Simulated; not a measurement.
Someone proposes this structure and relaxes it. [BHN]− (intended: bonds B1–N2, B1–H3), positions of B1 and N2 exchanged.

```xyz
3

B      1.2453     0.0003     0.0139
N     -0.0099    -0.0049    -0.0019
H     -1.2354     0.0046    -0.0120
```
Charge -1, spin multiplicity 1.

### Question
What does the optimisation end at, by frozen-core CCSD(T)/def2-TZVPD, restricted as run?

### Answer
After 6 energy evaluations the energy has fallen by 19.4 kcal/mol and it keeps the linear B–N–H order of the start, without returning to the intended isomer. N2–H3, at first just outside the distance limit for a bond, shortens (1.23 → 1.00 Å). The end point (C∞v): minimum.

Final geometry:
Bond lengths (Å): B1–N2 1.292, N2–H3 0.999; angles (°): B1–N2–H3 179.8.

Another start of this set ends 9.11 kcal/mol lower at this level (the intended structure, bonds B1–N2, B1–H3; C∞v). Bonds are judged by distance (1.2 times the sum of covalent radii, 1.32 for bridging hydrogen, 1.5 where pieces are held stiffly; atoms across a flat four-ring of two O, N, S or halogen bridges, and doubly bridged s-block atoms, are not joined).
